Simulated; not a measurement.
Results of a calculation; reference values are marked as such.
Initial-state core-level shifts of neutral fermium when its valence configuration changes from [Rn] 5f12 7s2. Level of theory: scalar-relativistic Kohn-Sham, r2SCAN, spin-polarised, spherical densities, finite nucleus; open shells are filled with parallel spins first (spin-orbit coupling, left out, can overturn this in heavy ions); meta-GGA in the generalised Kohn-Sham scheme; Fermi nuclear charge, rms radius 5.89 fm (estimated from 0.836 A^(1/3) + 0.57 fm) (a radial shooting solver on a logarithmic mesh with Libxc functionals). Shifts are changes of the shell-averaged eigenvalues in eV (positive: less bound); the change of the density at the nucleus, which sets a Mossbauer isomer shift, is in e/bohr^3, on a base of 1.368e+07.

5f11.5 7s2 7p0.5: 2s -4.210; 3p -4.336; 4p -4.330; 5s -4.311; density at nucleus +159
5f11 7s2 7p1: 2s -8.548; 3p -8.818; 4p -8.797; 5s -8.740; density at nucleus +332
5f12 7p2: 2s -3.297; 3p -3.276; 4p -3.281; 5s -3.292; density at nucleus -492
5f12 7s1 7p1: 2s -1.601; 3p -1.593; 4p -1.595; 5s -1.601; density at nucleus -234
5f12 6d0.5 7s1.5: 2s +0.082; 3p +0.079; 4p +0.081; 5s +0.085; density at nucleus -126
5f12 6d2: 2s +0.079; 3p +0.070; 4p +0.077; 5s +0.092; density at nucleus -487
5f11 7p3: 2s -11.409; 3p -11.665; 4p -11.647; 5s -11.601; density at nucleus -320

Time and hardware: 8 timed runs behind this needed 0.41 to 0.62 s of wall time each (median 0.43 s), on one thread (processor not recorded).
